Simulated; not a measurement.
Reactions of CH₈GeSSi, SMILES `[SiH3]S[CH2][GeH3]`.

Computed with an electronic-structure code on PBE0-D4/def2-TZVP structures; ΔE is electronic, products minus reactants. CBS: MP2 limit from def2 TZ/QZ plus the TZ coupled-cluster correction, frozen cores. This one scheme is used for every species, atoms too. Functionals use def2-TZVPP. Open shells (•) are unrestricted, without spin–orbit coupling. Spin–orbit coupling would lower the free atoms: a little for C, S, Si; clearly for Ge. Bonds to Ge are less sure, by a few kJ/mol each and by 10 to 20 or more in all where they break to atoms, as the def2 sets lack core-valence functions. Scalar relativity is left out up to krypton. One conformer a species, not always the lowest.

```json
{"reaction": "`[SiH3]S[CH2][GeH3]` → C• + Ge• + 8 H• + S• + Si•", "PBE-D4 (eV)": "37.93", "ωB97M-V (eV)": "38.03", "CCSD(T)/CBS(def2) (eV)": "38.17"}
{"reaction": "`[SiH3]S[CH2][GeH3]` + `F[SiH2][AlH2]` → `F[SiH2][AlH][GeH3]` + `CS[SiH3]`", "PBE-D4 (eV)": "-0.63", "ωB97M-V (eV)": "-0.50", "CCSD(T)/CBS(def2) (eV)": "-0.50"}
{"reaction": "`[SiH3]S[CH2][GeH3]` + `CC=N` → `C/C=[N]\\[GeH3]` + `CS[SiH3]`", "PBE-D4 (eV)": "-0.08", "ωB97M-V (eV)": "-0.08", "CCSD(T)/CBS(def2) (eV)": "-0.05"}
{"reaction": "`[SiH3]S[CH2][GeH3]` → `[CH2]` (triplet) + `[SiH3][S][GeH3]`", "PBE-D4 (eV)": "3.76", "ωB97M-V (eV)": "3.70", "CCSD(T)/CBS(def2) (eV)": "3.71"}
```

Largest T1 diagnostic: 0.013, for `C/C=[N]\[GeH3]`.

Wall-clock times of runs on species here (3 to 12 atoms): PBE-D4/def2-TZVPP single point (8 runs), 0.5 to 3 s each; B97M-V/def2-TZVPP single point (6 runs), 1.1 to 13 s each; PBE0-D4/def2-TZVP relaxation (8 runs), 2.4 s to 2.1 min each; CCSD(T)/def2-TZVPP single point (8 runs), 1 s to 3.7 min each. They ran on 2 to 4 threads of various AMD EPYC and Arm Neoverse processors (where recorded). Some hosts were shared, so the times are rough. The program was a development build.
